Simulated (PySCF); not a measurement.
**Calculated NMR data**

Calculated, not measured (PySCF 2.14): couplings computed with B3LYP/pcJ-1, NMR shieldings at PBE0/pcSseg-1/GIAO, geometry from GFN2-xTB. One conformer, no solvent, rapidly exchanging positions averaged, non-relativistic Hamiltonian.

Shifts are taken against calculated references (same method and geometry level): 1H (σ = 31.72 ppm) and 13C (σ = 186.93 ppm) vs TMS. Multiplet labels drop J under 1 Hz and among equivalent protons, and merge close values. Unscaled 3J(H,H) run several per cent high. Splittings of carbon signals by F and P are missing where no couplings were computed. Where no couplings were computed, multiplicities follow the n + 1 count of equivalent neighbours, and m marks all less simple cases (inequivalent or close neighbours, rings, F or P nearby). Shifts are as computed. Against solution values, carbons near 30 ppm lie about +3 ppm off and those near 130 ppm about +5 ppm. Of 1211 compounds with measured shifts, 218 miss one by over three times the rms of a fit or turn the order of signals round; such compounds aren't used in these exercises. OH and NH positions are gas-phase values without hydrogen bonding to other molecules.

Compound 1 (C2H2N2O). 1H NMR (600 MHz, computed): δ 8.78 (s, 1H), 8.61 (s, 1H). 13C{1H} NMR (computed): δ 171.7 (CH), 162.5 (CH). Structure: SMILES o1cncn1.

Compound 2 (C5H8O2). 1H NMR (600 MHz, computed): δ 6.49 (m, 1H), 6.00 (m, 1H), 4.36 (m, 1H), 4.28 (m, 1H), 4.10 (m, 1H), 3.72 (m, 1H), 3.65 (m, 1H), 1.45 (br s, 1H). 13C{1H} NMR (computed): δ 137.3, 136.6, 74.8, 70.0, 65.3. Structure: SMILES O[C@H]1C=CCOC1.

Compound 3 (C4H7F). 1H NMR (600 MHz, computed): δ 1.60 (m, 3H), 1.07 (m, 2H), 0.33 (m, 2H). 13C{1H} NMR (computed): δ 77.3 (C), 23.6 (CH3), 13.6 (CH2). Structure: `CC1(F)CC1`.

Wall times: PBE0/pcSseg-1 NMR shielding (3 runs, 7 to 15 atoms), 5.3 to 31 s each; B3LYP/pcJ-1 indirect spin-spin coupling (7 atoms), 14 s. They ran on one thread of Arm Neoverse V1 (where recorded). Each time covers all that its run computed. Some hosts were shared with other jobs, which can slow a run.
